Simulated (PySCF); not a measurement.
Cl$_{2}$OTa (SMILES [O]=[Ta]([Cl])[Cl]), doublet, geometry from GFN2-xTB (such geometries of metal compounds can be far from the true shape) (the multiplicity is a formal guess) (core potentials on Ta). Base run: PBE0/def2-SV(P) in PySCF.

PySCF was given this input:
```python
from pyscf import gto, scf, dft

mol = gto.Mole()
mol.atom = '''
    Ta   -0.165742   -0.147869   -0.030046
    O    -1.421975   -1.268636   -0.257780
    Cl   -0.337427    1.938970   -0.715802
    Cl    1.718306   -0.706999    0.966132
'''
mol.basis = 'def2-sv(p)'
mol.ecp = {'Ta': 'def2-sv(p)'}
mol.charge = 0
mol.spin = 1
mol.verbose = 4
mol.build()

mf = dft.UKS(mol)
mf.xc = 'pbe0'
mf.kernel()
```

Each row names what was changed in the base input (with any setting that the change needs).

```csv
change,ΔE vs base (kcal/mol),<S^2>,SCF cycles,outcome
base,0.000,0.756,13,converged
charge = 1; multiplicity = 3,268.0,2.013,17,converged
charge = 0; multiplicity = 6; reference = restricted open-shell,-,-,50,not converged
charge = 0; multiplicity = 4; reference = restricted open-shell,-,-,39,not converged
charge = -1; multiplicity = 1,-35.64,0.000,12,converged
reference = restricted open-shell,0.456,0.750,11,converged
charge = 0; multiplicity = 6,262.7,8.760,42,converged
charge = 1; multiplicity = 1,214.0,0.000,11,converged
charge = 0; multiplicity = 4,104.5,3.758,15,converged
charge = 2; multiplicity = 2,621.8,0.778,18,converged
charge = 1; multiplicity = 3; reference = restricted open-shell,269.8,2.000,30,converged
```

Open shells are given as the SCF converged; they aren't shown to be the lowest states, and a large step between rows can be another state.

All states are at the same geometry, so the differences are vertical. Another spin state of an ion may lie lower. Anions depend strongly on diffuse functions, and one that lies above the neutral species isn't bound at this level. A row whose <S^2> is well above S(S+1) is a mixture of spin states.
